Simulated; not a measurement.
Results of a calculation; reference values are marked as such.
Species: the hassium ion Hs4+. Configuration: [Rn] 5f14 6d4.

Level of theory: non-relativistic Kohn-Sham, LDA (Slater exchange, Perdew-Wang correlation), spin-polarised, spherical densities, point nucleus; open shells are filled with parallel spins first (spin-orbit coupling, left out, can overturn this in heavy ions); relativity is left out, which matters for an element this heavy (a radial shooting solver on a logarithmic mesh with Libxc functionals).

Energy parts (Ry):
total: -75087.6225
kinetic: 75070.4278
electron-nucleus: -177790.2847
Hartree: 28738.2333
exchange-correlation: -1105.9989

Orbitals (lengths in bohr, moments of r in powers of bohr; <r^-3> diverges for s and p1/2; r(90%) holds 90 % of the orbital's charge):
orbital,occ.,eigenvalue (Ry),r(90%),<r^4>,<r^-3>
1s up,1,-10298.77,0.0249,1.718e-07,-
1s down,1,-10298.77,0.0249,1.718e-07,-
2s up,1,-1848.215,0.0890,0.00002619,-
2s down,1,-1848.203,0.0890,0.00002619,-
2p up,3,-1798.167,0.0789,0.00001608,46400
2p down,3,-1798.157,0.0789,0.00001608,46400
3s up,1,-493.5799,0.208,0.0008014,-
3s down,1,-493.5741,0.208,0.0008014,-
3p up,3,-468.1191,0.201,0.0006836,10870
3p down,3,-468.1136,0.201,0.0006836,10870
3d up,5,-420.3710,0.179,0.0004217,2013
3d down,5,-420.3632,0.179,0.0004217,2013
4s up,1,-138.0028,0.421,0.01382,-
4s down,1,-137.9941,0.421,0.01382,-
4p up,3,-125.5723,0.422,0.01373,3031
4p down,3,-125.5632,0.422,0.01373,3031
4d up,5,-102.1731,0.419,0.01314,527.0
4d down,5,-102.1627,0.419,0.01314,527.0
4f up,7,-69.22302,0.402,0.01089,147.6
4f down,7,-69.21339,0.402,0.01088,147.6
5s up,1,-34.52845,0.824,0.2048,-
5s down,1,-34.50986,0.824,0.2046,-
5p up,3,-29.20230,0.852,0.2332,831.1
5p down,3,-29.18318,0.852,0.2328,831.1
5d up,5,-19.57018,0.925,0.3199,127.3
5d down,5,-19.54814,0.924,0.3185,127.4
6s up,1,-7.74714,1.77,4.355,-
6s down,1,-7.60130,1.76,4.272,-
5f up,7,-7.50002,1.16,0.7805,25.12
5f down,7,-7.46077,1.15,0.7601,25.28
6p up,3,-6.07351,1.95,6.273,149.7
6p down,3,-5.91075,1.94,6.178,152.9
6d up,4,-3.47974,2.50,16.67,15.48
6d down,0,-3.29569,2.52,17.23,15.62
7s up,0,-2.58458,3.76,88.55,-
7s down,0,-2.46551,3.86,97.16,-
7p up,0,-2.11216,4.22,138.9,31.03
7p down,0,-2.01898,4.34,155.0,28.18

The highest occupied level is 6d up at -47.344 eV. The density falls to 0.001 e/bohr^3 at r = 3.36 bohr. For comparison, the ionisation energy in NIST's Atomic Spectra Database is 51.2 eV (semi-empirical). In exact Kohn-Sham theory the highest level is minus the ionisation energy, but local and semilocal functionals leave it too shallow, through self-interaction and a potential that decays too fast; potentials with the right tail come closer. The electron density at the nucleus is 9.131e+05 e/bohr^3. Summed over all electrons, <r^2> = 49.81 bohr^2, which gives a Langevin (diamagnetic) susceptibility term of -39.4 x 10^-6 cm^3/mol.

The run behind this took 0.3 s (wall time) on one thread (processor not recorded).
